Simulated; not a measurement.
The gradient vanishes at this geometry of C2H5N.

```xyz
8

C      0.0105    -0.0646     0.4405
N      1.2485    -0.0020    -0.1887
C     -1.1949    -0.0549    -0.1532
H      0.0833    -0.1963     1.5241
H      2.0002     0.4101     0.3548
H      1.2372     0.3309    -1.1495
H     -1.3092     0.0703    -1.2319
H     -2.0977    -0.1938     0.4370
```
Charge 0, spin multiplicity 1.

A frequency calculation with PBE/def2-TZVP, restricted follows. What does it show?

Minimum. Modes (cm⁻¹): 359, 457, 560, 680, 765, 930 (the lowest ones). Another start of this set ends 2.10 kcal/mol lower at this level ([H]/N=C/C; Cs).
